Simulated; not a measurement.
The cluster BC₃, relaxed as a doublet with UKS PBE-D4/def2-TZVP, starting from the GFN1-xTB geometry. Force threshold 0.02 eV/Å.

The charge 0 doublet is spin-contaminated (final ⟨S²⟩ up to 1.76, 0.75 for a pure state). The relaxation made no stability test and no search for a lower SCF solution. At PBE-D4/def2-TZVP a quartet of charge 0 lies 0.44 eV below the doublet, each at its own geometry. The structure comes from a short search, and lower isomers may exist.

Start:

```
atom    x (Å)    y (Å)    z (Å)
  B1  -1.8424  -0.0310  -0.2669
  C2   0.5670   0.0842   0.2077
  C3  -0.5019  -0.2530  -0.4899
  C4   1.7773   0.1998   0.5492
```

| step | energy (eV) | largest force component (eV/Å) | SCF passes |
| --- | --- | --- | --- |
| 1 | -3773.8137 | 3.126 | 51 |
| 2 | -3774.0010 | 1.027 | 34 |
| 3 | -3774.1921 | 0.511 | 41 |
| 4 | -3774.2164 | 0.700 | 61 |
| 5 (rejected) | -3774.1999 | 1.189 | 44 |
| 6 | -3774.2197 | 0.060 | 92 |
| 7 | -3774.2198 | 0.013 | 75 |

Force components are those of the run's own axes.

End:

```xyz
4

B    -1.9465   -0.1655   -0.5091
C     0.6428    0.0535    0.1662
C    -0.6091   -0.0471   -0.1513
C     1.9128    0.1591    0.4942
```

By distances, no bond broke or formed. The bond that changes most is C2–C4, from 1.26 to 1.32 Å (atoms count from 1).

No frequencies were taken in this run, so the end may be a saddle point.

Hardware: 4 threads of Arm Neoverse V1 on a shared host. Wall time 10 s.
